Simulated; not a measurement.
Consider the ligand exchange at the Si–C bond: `C[SiH2]C(=O)O` + `S[SiH2]Cl` → `C[SiH2]S[SiH2]Cl` + `O=CO`.

Computed with an electronic-structure code on PBE0-D4/def2-TZVP structures; ΔE is electronic, products minus reactants. CCSD(T)/CBS adds triple-zeta CCSD(T) − MP2 to the extrapolated MP2 energy (def2 sets, frozen cores). This one scheme is used for every species. Functionals use def2-TZVPP. One conformer a species, not always the lowest.

```csv
level,ΔE (eV)
B2PLYP,-0.72
PBE0,-0.77
CCSD(T)/def2-TZVPP,-0.75
HF/CBS(def2),-0.74
```

(1) What does CCSD(T)/CBS give? (Estimate.)

Largest T1 diagnostic among the species: 0.016.

Results:

(1) Computed: -0.78 eV. The listed levels differ from it by 0.06, 0.01, 0.03, 0.04 eV.

From PBE to PBE0 (25 % exact exchange), in def2-TZVPP and without D4, ΔE moves by −0.06 eV. The D4 term adds −0.08 eV with B3LYP and −0.04 eV with PBE0; it sums over pairs of atoms, weighted by their polarisabilities, and B3LYP, whose exchange is more repulsive, gets the larger term.

B3LYP here is the variant with VWN-RPA as its local correlation; programs differ in this.

CCSD(T)/CBS has its own doubt, a few kJ/mol and more with outer-core shells, so smaller differences from it don't rank the levels.

Wall-clock times of runs on species here (5 to 12 atoms): PBE0-D4/def2-TZVPP single point (4 runs), 1.6 to 3 s each; PBE0-D4/def2-TZVP vibrational analysis (3 runs), 44 s to 2.3 min each. They ran on 2 to 4 threads of various AMD EPYC, Arm Neoverse and Intel Xeon processors (where recorded). Some hosts were shared, and the program was a development build.
